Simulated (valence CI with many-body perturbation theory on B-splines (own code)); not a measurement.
## Md⁸⁷⁺: calculated level list

Computed by relativistic CI+MBPT: four valence electrons over a frozen Dirac-Fock core [Ne], radial functions for each j: 11 s, 11 p, 9 d, 7 f, 5 g, 2 h, 1 i, with the one-electron correlation potential Σ1 (screened to all orders), the two-electron term Σ2, the three-electron term Σ3, Breit, model QED; selected single and double excitations, second order for the rest (own B-spline code, finite nucleus).

No measured spectrum was set against this ion. As an estimate, large intervals hold to a few tenths of a per cent, small ones and those within an open d or f shell to about a per cent.

Levels 1 to 45 of 77, with energies above the lowest level, (3s^2 3p1/2^2) J=0. "Leading %" is the weight of the configuration and term that name the level; weights of strongly mixed levels are sums over their largest components and can fall short. In the jj column 3d3/2^4 stands for four electrons in 3d with j = 3/2. Lifetimes count E1, E2, E3, M1 and M2 decay at the calculated energies, and are blank where another channel may lead or the interval is too uncertain; long ones can be off by a factor of two.

```tsv
No.	Configuration	Term	J	E (eV)	Leading %	Leading jj	Lifetime
1	3s²3p²	³P	0	0.0	67	3s^2 3p1/2^2 (100 %)	
2	3s²3p²	³P	1	1678.7	100	3s^2 3p1/2 3p3/2 (100 %)	37.3 ps
3	3s²3p²	¹D	2	1690.9	66	3s^2 3p1/2 3p3/2 (100 %)	471 ps
4	3s3p³	³P°	2	1967.0	48	3s 3p1/2^2 3p3/2 (97 %)	14.2 ps
5	3s3p³	¹P°	1	1998.8	22	3s 3p1/2^2 3p3/2 (69 %)	138 fs
6	3s²3p3d	³F°	2	2005.6	73	3s^2 3p1/2 3d3/2 (97 %)	37.2 ps
7	3s²3p3d	³D°	1	2085.1	35	3s^2 3p1/2 3d3/2 (69 %)	10.2 fs
8	3s3p²3d	³D	1	2301.4	48	3s 3p1/2^2 3d3/2 (100 %)	7.59 ps
9	3s3p²3d	³D	2	2313.3	30	3s 3p1/2^2 3d3/2 (100 %)	7.45 ps
10	3s²3p3d	³P°	2	2376.2	47	3s^2 3p1/2 3d5/2 (99 %)	560 fs
11	3s²3p3d	³F°	3	2380.1	47	3s^2 3p1/2 3d5/2 (100 %)	693 fs
12	3s3p²3d	³D	3	2665.3	39	3s 3p1/2^2 3d5/2 (100 %)	671 fs
13	3s3p²3d	³D	2	2687.4	26	3s 3p1/2^2 3d5/2 (100 %)	633 fs
14	3s²3p²	³P	2	3382.8	66	3s^2 3p3/2^2 (99 %)	8.86 ps
15	3s²3p²	¹S	0	3412.9	66	3s^2 3p3/2^2 (99 %)	11.2 ps
16	3s3p³	³D°	2	3627.1	50	3s 3p1/2 3p3/2^2 (94 %)	110 fs
17	3s3p³	³D°	3	3656.9	95	3s 3p1/2 3p3/2^2 (95 %)	159 fs
18	3s3p³	³P°	0	3667.7	77	3s 3p1/2 3p3/2^2 (77 %)	113 fs
19	3s3p³	¹D°	2	3685.7	45	3s 3p1/2 3p3/2^2 (58 %)	53.5 fs
20	3s3p³	³P°	1	3690.8	23	3s 3p1/2 3p3/2^2 (67 %)	77.8 fs
21	3s3p³	³P°	1	3714.3	35	3s 3p1/2 3p3/2^2 (99 %)	15.7 fs
22	3s²3p3d	³F°	3	3741.9	49	3s^2 3p3/2 3d3/2 (95 %)	24.0 fs
23	3s²3p3d	³P°	0	3759.9	76	3s^2 3p3/2 3d3/2 (76 %)	14.6 fs
24	3s²3p3d	³P°	1	3760.2	36	3s^2 3p3/2 3d3/2 (67 %)	11.1 fs
25	3s3p³	¹D°	2	3763.3	32	3s^2 3p3/2 3d3/2 (53 %)	9.18 fs
26	3s3p²3d	⁵F	2	3938.0	36	3s 3p1/2 3p3/2 3d3/2 (88 %)	580 fs
27	3s3p²3d	⁵D	0	3945.0	77	3s 3p1/2 3p3/2 3d3/2 (97 %)	2.71 ps
28	3s3p²3d	⁵D	1	3948.0	48	3s 3p1/2 3p3/2 3d3/2 (100 %)	796 fs
29	3s3p²3d	⁵F	3	3956.7	39	3s 3p1/2 3p3/2 3d3/2 (99 %)	695 fs
30	3s3p²3d	³G	4	3982.9	33	3s 3p1/2 3p3/2 3d3/2 (99 %)	6.14 ps
31	3p⁴	³P	2	3983.9	33	3p1/2^2 3p3/2^2 (49 %)	71.6 fs
32	3s3p²3d	³F	2	4000.7	49	3s 3p1/2 3p3/2 3d3/2 (82 %)	49.9 fs
33	3p⁴	¹S	0	4007.9	37	3p1/2^2 3p3/2^2 (56 %)	62.3 fs
34	3s3p²3d	³D	3	4016.3	27	3s 3p1/2 3p3/2 3d3/2 (99 %)	21.3 fs
35	3s3p²3d	³P	1	4024.1	25	3s 3p1/2 3p3/2 3d3/2 (99 %)	20.1 fs
36	3s3p²3d	³G	3	4027.3	31	3s 3p1/2 3p3/2 3d3/2 (99 %)	19.7 fs
37	3s3p²3d	³D	1	4029.2	45	3s 3p1/2 3p3/2 3d3/2 (100 %)	18.2 fs
38	3s3p²3d	³D	2	4035.7	17	3s 3p1/2 3p3/2 3d3/2 (80 %)	13.2 fs
39	3s²3p3d	³F°	4	4046.3	99	3s^2 3p3/2 3d5/2 (99 %)	22.6 ps
40	3s²3p3d	¹D°	2	4062.7	44	3s^2 3p3/2 3d5/2 (99 %)	777 fs
41	3s²3d²	³F	2	4066.8	22	3s 3p1/2 3p3/2 3d3/2 (51 %)	10.2 fs
42	3s3p²3d	³D	1	4073.8	36	3s 3p1/2 3p3/2 3d3/2 (99 %)	9.74 fs
43	3s²3d²	³P	0	4078.9	24	3s^2 3d3/2^2 (37 %)	12.4 fs
44	3s²3p3d	³D°	3	4090.4	67	3s^2 3p3/2 3d5/2 (98 %)	336 fs
45	3s²3p3d	¹P°	1	4107.7	61	3s^2 3p3/2 3d5/2 (99 %)	450 fs
```

The ionisation energy to 3s²3p ²P°1/2 of the next ion comes out as 14566 eV (NIST: 14560 ± 250 eV (theoretical)). All 77 levels together are meant to be complete up to 4531.4 eV.

Time and hardware: the run behind this needed 3.5 min (wall time) on one thread of Arm Neoverse V1. The host was shared with other jobs, which can slow a run.
